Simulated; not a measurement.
Reactions of BH7O3Si2, SMILES `OB(O[SiH3])O[SiH3]`.

Computed with an electronic-structure code on PBE0-D4/def2-TZVP structures; ΔE is electronic, products minus reactants. CCSD(T)/CBS is the MP2 limit (def2-TZVPP, def2-QZVPP) plus CCSD(T) − MP2 in def2-TZVPP, frozen cores. This one scheme is used for every species. Functionals use def2-TZVPP. B3LYP here is the variant with VWN-RPA as its local correlation; programs differ in this. def2 core potentials past Kr. For In outer-core shells are correlated without core-valence functions, which leaves a few kJ/mol of doubt a bond. One conformer a species, not always the lowest. Close contacts that the SMILES don't draw, and that count in the energies: Cl···B 2.39 Å in `CBC(F)Cl`.

```json
{"reaction": "`OB(O[SiH3])O[SiH3]` + `C#[C][AlH][F]` → `O[B](O[SiH3])[AlH][F]` + `C#CO[SiH3]`", "CCSD/CBS(def2) (kcal/mol)": "80.1", "B3LYP-D4 (kcal/mol)": "74.8", "r2SCAN-D4 (kcal/mol)": "76.1", "CCSD(T)/CBS(def2) (kcal/mol)": "79.1"}
{"reaction": "`OB(O[SiH3])O[SiH3]` + `CBC(F)Cl` → `CB(O[SiH3])O[SiH3]` + `OBC(F)Cl`", "CCSD/CBS(def2) (kcal/mol)": "-0.6", "B3LYP-D4 (kcal/mol)": "-1.4", "r2SCAN-D4 (kcal/mol)": "0.5", "CCSD(T)/CBS(def2) (kcal/mol)": "-0.7"}
{"reaction": "`OB(O[SiH3])O[SiH3]` + H₂S → `[SiH3]OB(S)O[SiH3]` + H₂O", "CCSD/CBS(def2) (kcal/mol)": "18.2", "B3LYP-D4 (kcal/mol)": "17.7", "r2SCAN-D4 (kcal/mol)": "17.9", "CCSD(T)/CBS(def2) (kcal/mol)": "17.3"}
{"reaction": "`OB(O[SiH3])O[SiH3]` + `[F][InH][SH]` → `FB(O[SiH3])O[SiH3]` + `[OH][InH][SH]`", "CCSD/CBS(def2) (kcal/mol)": "5.7", "B3LYP-D4 (kcal/mol)": "6.8", "r2SCAN-D4 (kcal/mol)": "6.6", "CCSD(T)/CBS(def2) (kcal/mol)": "5.7"}
{"reaction": "`OB(O[SiH3])O[SiH3]` + `[F][AlH2]` → `O[B](O[SiH3])[AlH][F]` + `O[SiH3]`", "CCSD/CBS(def2) (kcal/mol)": "41.3", "B3LYP-D4 (kcal/mol)": "40.5", "r2SCAN-D4 (kcal/mol)": "40.1", "CCSD(T)/CBS(def2) (kcal/mol)": "40.3"}
{"reaction": "`OB(O[SiH3])O[SiH3]` + HCl → `OB(Cl)O[SiH3]` + `O[SiH3]`", "CCSD/CBS(def2) (kcal/mol)": "11.6", "B3LYP-D4 (kcal/mol)": "11.5", "r2SCAN-D4 (kcal/mol)": "10.2", "CCSD(T)/CBS(def2) (kcal/mol)": "11.2"}
{"reaction": "`OB(O[SiH3])O[SiH3]` + H₂ → `[SiH3]OBO[SiH3]` + H₂O", "CCSD/CBS(def2) (kcal/mol)": "24.5", "B3LYP-D4 (kcal/mol)": "26.1", "r2SCAN-D4 (kcal/mol)": "27.5", "CCSD(T)/CBS(def2) (kcal/mol)": "24.9"}
{"reaction": "`OB(O[SiH3])O[SiH3]` + NH₃ → `NB(O[SiH3])O[SiH3]` + H₂O", "CCSD/CBS(def2) (kcal/mol)": "6.9", "B3LYP-D4 (kcal/mol)": "7.0", "r2SCAN-D4 (kcal/mol)": "7.5", "CCSD(T)/CBS(def2) (kcal/mol)": "6.7"}
{"reaction": "`OB(O[SiH3])O[SiH3]` + SiH₄ → `OB([SiH3])O[SiH3]` + `O[SiH3]`", "CCSD/CBS(def2) (kcal/mol)": "37.4", "B3LYP-D4 (kcal/mol)": "36.9", "r2SCAN-D4 (kcal/mol)": "36.5", "CCSD(T)/CBS(def2) (kcal/mol)": "36.4"}
{"reaction": "`OB(O[SiH3])O[SiH3]` + `[NH2][AlH][OH]` → `[OH][AlH][NH][SiH3]` + `OB(O)O[SiH3]`", "CCSD/CBS(def2) (kcal/mol)": "9.1", "B3LYP-D4 (kcal/mol)": "9.3", "r2SCAN-D4 (kcal/mol)": "8.5", "CCSD(T)/CBS(def2) (kcal/mol)": "8.8"}
```

Largest T1 diagnostic: 0.016, for `[OH][InH][SH]`.

Wall times of runs on species here (2 to 15 atoms): PBE0-D4/def2-TZVPP single point (26 runs), 0.05 to 4.9 s each on 2 to 4 threads, plus one NVIDIA H100 GPU for 2 of the runs; B3LYP-D4/def2-TZVPP single point (26 runs), 0.1 to 7 s each on 2 to 4 threads, plus one NVIDIA H100 GPU for 2 of the runs; CCSD(T)/def2-QZVPP single point (10 runs), 0.15 to 14 s each on 2 to 4 threads, plus one NVIDIA H100 GPU for 3 of the runs; MP2/def2-QZVPP single point (16 runs), 4.3 to 31 s each on 2 to 4 threads, plus one NVIDIA H100 GPU for 2 of the runs; PBE0-D4/def2-TZVP relaxation (26 runs), 0.15 s to 4.1 min each on 2 to 4 threads, plus one NVIDIA H100 GPU for 2 of the runs; PBE0-D4/def2-TZVP vibrational analysis (21 runs), 0.15 s to 4.4 min each on 2 to 4 threads. They ran on various AMD EPYC, Arm Neoverse and Intel Xeon processors (where recorded). Some hosts and some GPUs were shared with other jobs. The program was a development build.
